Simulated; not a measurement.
Gas-phase electronic energies from the program, PBE0-D4/def2-TZVP geometries. CCSD(T)/CBS is the MP2 limit (def2-TZVPP, def2-QZVPP) plus CCSD(T) − MP2 in def2-TZVPP, frozen cores. Functionals use def2-TZVPP. B3LYP here is the variant with VWN-RPA as its local correlation; programs differ in this. For Ge outer-core shells are correlated without core-valence functions, which leaves a few kJ/mol of doubt a bond. Scalar relativity is left out up to krypton. One conformer a species, not always the lowest.

`C[B](F)[GeH2][Cl]` + `C=COCC` → `C[BH][GeH2][Cl]` + `C=COC(C)F`  (formal exchange of groups at a B–F bond)

| level | ΔE (kJ/mol) | difference from CCSD(T)/CBS |
| --- | --- | --- |
| PBE-D4 | 184.9 | -1.5 |
| r2SCAN-D4 | 185.0 | -1.4 |
| PBE0-D4 | 184.8 | -1.6 |
| B3LYP-D4 | 187.0 | 0.6 |
| ωB97X-V | 180.5 | -5.9 |
| ωB97M-V | 184.3 | -2.1 |
| B2PLYP | 189.5 | 3.1 |
| PBE | 185.3 | -1.1 |
| r2SCAN | 185.1 | -1.3 |
| PBE0 | 185.1 | -1.3 |
| B3LYP | 187.7 | 1.3 |
| HF/def2-TZVPP | 182.0 | -4.4 |
| MP2/def2-TZVPP | 193.2 | 6.8 |
| SCS-MP2/def2-TZVPP | 189.3 | 2.9 |
| CCSD/def2-TZVPP | 186.1 | -0.3 |
| CCSD(T)/def2-TZVPP | 186.3 | -0.1 |
| HF/def2-QZVPP | 182.6 | -3.8 |
| MP2/def2-QZVPP | 193.5 | 7.1 |
| SCS-MP2/def2-QZVPP | 189.9 | 3.5 |
| HF/CBS(def2) | 182.7 | -3.7 |
| MP2/CBS(def2) | 193.3 | 6.9 |
| CCSD/CBS(def2) | 186.2 | -0.2 |
| CCSD(T)/CBS | 186.4 | 0 |

Largest T1 diagnostic among the species: 0.012.

In def2-TZVPP, CCSD(T) changes the Hartree–Fock value by +4.3 kJ/mol (the triples alone add +0.2 kJ/mol) and MP2 changes it by +11.2 kJ/mol.

CCSD(T)/CBS has its own doubt, a few kJ/mol and more with outer-core shells, so smaller differences from it don't rank the levels.

Wall-clock times of runs on species here (10 to 13 atoms): PBE-D4/def2-TZVPP single point (4 runs), 2.1 to 3.3 s each; B3LYP-D4/def2-TZVPP single point (4 runs), 3.9 to 6 s each; wB97X-V/def2-TZVPP single point (4 runs), 7 to 9.5 s each; wB97M-V/def2-TZVPP single point (4 runs), 9.5 to 14 s each; PBE0-D4/def2-TZVP relaxation (4 runs), 18 to 87 s each; CCSD(T)/def2-TZVPP single point (4 runs), 1.9 to 7.3 min each. They ran on 4 threads of Arm Neoverse V1 or Arm Neoverse V2. The hosts were shared, so the times are rough. The program was a development build.
